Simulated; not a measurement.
Problem. All-electron atom: Np III in [Hg] 5f5 6p5.5 7p0.5 (fractional occupations, a model configuration). Calculated with a radial shooting solver on a logarithmic mesh with Libxc functionals: Dirac Kohn-Sham, exchange-only B88, spin-unpolarised, spherical densities, finite nucleus; open shells fill j = l - 1/2 first; Fermi nuclear charge, rms radius 5.7436 fm. Some entries of the table are withheld. Estimate them.

orbital,occ.,eigenvalue (eV),<1/r> (bohr^-1)
1s1/2,2,-118754.7,124.8
2s1/2,2,-22280.65,31.65
2p1/2,2,-21517.65,31.64
2p3/2,4,-17477.98,23.08
3s1/2,2,-5651.737,11.51
3p1/2,2,-5299.059,11.42
3p3/2,4,-4365.698,9.159
3d3/2,4,-3800.013,9.063
3d5/2,6,-3611.687,8.610
4s1/2,2,-1456.624,4.934
4p1/2,2,(1),4.828
4p3/2,4,(2),4.049
4d3/2,4,-793.9766,3.870
4d5/2,6,-749.1130,3.711
4f5/2,6,-410.5111,3.449
4f7/2,8,-398.7122,3.389
5s1/2,2,-333.0660,2.196
5p1/2,2,-270.0777,2.085
5p3/2,4,-211.4588,1.795
5d3/2,4,(3),1.570
5d5/2,6,(4),1.510
6s1/2,2,-60.7482,0.9176
6p1/2,2,-42.6799,(5)
6p3/2,3.5,-33.3652,(6)
5f5/2,5,-15.4249,0.9454
5f7/2,0,-14.5218,0.9167
7p1/2,0.5,-11.0261,0.2984
7p3/2,0,-9.7497,0.2664

Solution. 
(1) 4p1/2 eigenvalue (eV): -1296.114
(2) 4p3/2 eigenvalue (eV): -1051.448
(3) 5d3/2 eigenvalue (eV): -118.9024
(4) 5d5/2 eigenvalue (eV): -110.2251
(5) 6p1/2 <1/r> (bohr^-1): 0.8108
(6) 6p3/2 <1/r> (bohr^-1): 0.6906

Timing: the run behind this needed 0.21 s on one thread (processor not recorded).
